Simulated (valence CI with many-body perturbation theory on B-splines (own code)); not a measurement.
Forbidden lines of Fr³⁸⁺

Level of theory: valence CI with perturbative core correlation (CI+MBPT): three valence electrons over a frozen Dirac-Fock core [Kr] 4d10, radial functions for each j: 7 s, 7 p, 7 d, 7 f, 4 g, 2 h, with the one-electron correlation potential Σ1 (screened to all orders), the two-electron term Σ2, the three-electron term Σ3, Breit, model QED; selected single and double excitations, second order for the rest, scaled by the run's own slope (own B-spline code, finite nucleus).

No measured spectrum was set against this ion. As an estimate, large intervals hold to a few tenths of a per cent, small ones and those within an open d or f shell to about a per cent. Excitations out of the core, of the other parity, are not computed and may begin above about 220 eV (a cautious bound); beyond it only levels of the ground parity were kept, without lifetimes.

Lines 51 to 100 of 120 in falling wavelength, among levels below 1777.3 × 10³ cm⁻¹, chosen from the decays that carry over 1 % of a level's rate. Wavelengths and rates use the calculated energies. Electric multipoles are in the length gauge, E1 and E2 with the static RPA response of the core. Weak lines are less certain than strong ones. Lines between different terms over intervals too small for the method are left out, as are lines whose strength nearly cancels. Where a level lies close to another of its J and parity, the split of strength between their lines is uncertain.

Levels are named by their leading jj configuration (3d3/2^4 stands for four electrons in 3d with j = 3/2), which in mixed levels can hold well under half, so a name can repeat and another be missing. Letters in brackets count levels of one name in rising energy.

```
λ vac (Å)                       Upper                       Lower  Type   A (s⁻¹)  Branch %
     1231   (4f5/2 4f7/2^2) J=5/2 [a]   (4f5/2^2 4f7/2) J=7/2 [b]    M1  1.17e+03      10.8
     1229             (4f5/2^3) J=5/2             (4f5/2^3) J=9/2    E2  1.26e+00       1.7
     1205  (4f5/2 4f7/2^2) J=13/2 [b]  (4f5/2^2 4f7/2) J=11/2 [b]    M1  2.04e+03      33.0
     1179             (4f7/2^3) J=9/2   (4f5/2 4f7/2^2) J=9/2 [a]    M1  3.80e+03      21.4
     1163      (4f5/2 4f7/2^2) J=15/2      (4f5/2^2 4f7/2) J=13/2    M1  5.62e+03      60.5
     1145   (4f5/2 4f7/2^2) J=3/2 [b]   (4f5/2^2 4f7/2) J=5/2 [b]    M1  2.15e+03      10.7
     1130   (4f5/2 4f7/2^2) J=9/2 [b]   (4f5/2^2 4f7/2) J=7/2 [b]    M1  8.40e+03      66.6
     1125   (4f5/2 4f7/2^2) J=3/2 [b]   (4f5/2^2 4f7/2) J=3/2 [b]    M1  5.14e+03      25.6
     1124   (4f5/2 4f7/2^2) J=3/2 [a]   (4f5/2^2 4f7/2) J=3/2 [a]    M1  1.20e+04      80.3
     1123  (4f5/2^2 4f7/2) J=11/2 [b]  (4f5/2^2 4f7/2) J=11/2 [a]    M1  5.04e+02      26.6
     1113   (4f5/2 4f7/2^2) J=3/2 [b]       (4f5/2^2 4f7/2) J=1/2    M1  8.43e+03      42.1
     1104   (4f5/2 4f7/2^2) J=3/2 [a]   (4f5/2^2 4f7/2) J=5/2 [a]    M1  1.91e+03      12.8
     1099  (4f5/2 4f7/2^2) J=11/2 [a]      (4f5/2^2 4f7/2) J=13/2    M1  1.10e+03      11.7
     1084   (4f5/2 4f7/2^2) J=9/2 [a]   (4f5/2^2 4f7/2) J=9/2 [a]    M1  9.74e+03      58.9
     1077   (4f5/2 4f7/2^2) J=7/2 [b]   (4f5/2^2 4f7/2) J=7/2 [b]    M1  6.90e+02      12.0
     1031   (4f5/2 4f7/2^2) J=7/2 [a]   (4f5/2^2 4f7/2) J=9/2 [a]    M1  1.99e+02       1.4
     1029   (4f5/2^2 4f7/2) J=9/2 [b]  (4f5/2^2 4f7/2) J=11/2 [a]    M1  2.51e+02       9.4
     1009  (4f5/2 4f7/2^2) J=13/2 [a]  (4f5/2^2 4f7/2) J=11/2 [a]    M1  1.72e+04      91.1
     1005   (4f5/2 4f7/2^2) J=5/2 [b]   (4f5/2^2 4f7/2) J=5/2 [b]    M1  9.66e+03      35.3
     1003   (4f5/2^2 4f7/2) J=9/2 [a]             (4f5/2^3) J=9/2    M1  8.22e+03      97.8
    994.6   (4f5/2^2 4f7/2) J=7/2 [c]   (4f5/2 4f7/2^2) J=7/2 [a]    M1  5.07e+02       5.6
    990.0   (4f5/2 4f7/2^2) J=5/2 [b]   (4f5/2^2 4f7/2) J=3/2 [b]    M1  4.81e+03      17.6
    987.9  (4f5/2 4f7/2^2) J=11/2 [a]   (4f5/2^2 4f7/2) J=9/2 [a]    M1  5.74e+03      61.2
    987.7   (4f5/2 4f7/2^2) J=5/2 [a]   (4f5/2^2 4f7/2) J=7/2 [a]    M1  3.81e+03      35.1
    975.1   (4f5/2 4f7/2^2) J=5/2 [a]   (4f5/2^2 4f7/2) J=3/2 [a]    M1  3.28e+03      30.2
    963.5            (4f7/2^3) J=15/2  (4f5/2 4f7/2^2) J=13/2 [a]    M1  1.45e+04      68.9
    960.2   (4f5/2 4f7/2^2) J=5/2 [a]   (4f5/2^2 4f7/2) J=5/2 [a]    M1  1.33e+03      12.3
    939.7  (4f5/2 4f7/2^2) J=13/2 [b]      (4f5/2^2 4f7/2) J=15/2    M1  1.15e+03      18.6
    928.3       (4f5/2^2 4f7/2) J=1/2             (4f5/2^3) J=3/2    M1  6.09e+03      94.0
    921.6   (4f5/2 4f7/2^2) J=9/2 [b]   (4f5/2^2 4f7/2) J=7/2 [a]    M1  3.04e+02       2.4
    919.7   (4f5/2^2 4f7/2) J=3/2 [b]             (4f5/2^3) J=3/2    M1  2.95e+02       8.2
    913.1             (4f7/2^3) J=9/2   (4f5/2^2 4f7/2) J=9/2 [b]    M1  2.77e+03      15.6
    906.8   (4f5/2^2 4f7/2) J=5/2 [b]             (4f5/2^3) J=3/2    M1  3.68e+03      47.9
    888.4      (4f5/2 4f7/2^2) J=17/2      (4f5/2^2 4f7/2) J=15/2    M1  4.64e+03      83.3
    885.7   (4f5/2 4f7/2^2) J=7/2 [b]   (4f5/2^2 4f7/2) J=7/2 [a]    M1  1.38e+02       2.4
    858.1       (4f5/2 4f7/2^2) J=1/2   (4f5/2^2 4f7/2) J=3/2 [a]    M1  1.06e+03      11.8
    849.7             (4f7/2^3) J=9/2  (4f5/2^2 4f7/2) J=11/2 [b]    M1  2.24e+03      12.6
    834.3   (4f5/2^2 4f7/2) J=7/2 [a]             (4f5/2^3) J=9/2    M1  1.72e+03      93.8
    826.2   (4f5/2 4f7/2^2) J=5/2 [b]   (4f5/2^2 4f7/2) J=7/2 [b]    M1  5.35e+03      19.6
    820.5   (4f5/2 4f7/2^2) J=9/2 [a]  (4f5/2^2 4f7/2) J=11/2 [a]    M1  2.24e+03      13.6
    815.3  (4f5/2 4f7/2^2) J=11/2 [b]      (4f5/2^2 4f7/2) J=13/2    M1  7.95e+02       9.4
    769.8   (4f5/2^2 4f7/2) J=7/2 [c]   (4f5/2^2 4f7/2) J=9/2 [b]    M1  2.06e+02       2.3
    764.4  (4f5/2 4f7/2^2) J=11/2 [a]  (4f5/2^2 4f7/2) J=11/2 [a]    M1  2.16e+03      23.0
    758.7   (4f5/2 4f7/2^2) J=3/2 [b]   (4f5/2^2 4f7/2) J=5/2 [a]    M1  3.57e+03      17.8
    756.5  (4f5/2 4f7/2^2) J=13/2 [b]      (4f5/2^2 4f7/2) J=13/2    M1  2.07e+03      33.5
    752.7  (4f5/2 4f7/2^2) J=11/2 [b]   (4f5/2^2 4f7/2) J=9/2 [a]    M1  6.52e+02       7.7
    736.5   (4f5/2^2 4f7/2) J=7/2 [c]   (4f5/2^2 4f7/2) J=5/2 [b]    M1  4.82e+03      52.9
    735.8   (4f5/2 4f7/2^2) J=7/2 [c]   (4f5/2^2 4f7/2) J=9/2 [b]    M1  6.75e+03      58.7
    730.2             (4f7/2^3) J=9/2   (4f5/2^2 4f7/2) J=7/2 [b]    M1  6.08e+02       3.4
    714.9   (4f5/2^2 4f7/2) J=7/2 [b]             (4f5/2^3) J=9/2    M1  3.61e+02       5.6
```

Run time: the calculation behind this needed 60 s of wall time on one thread of Intel Xeon at 2.3 GHz. The host was shared with other jobs.
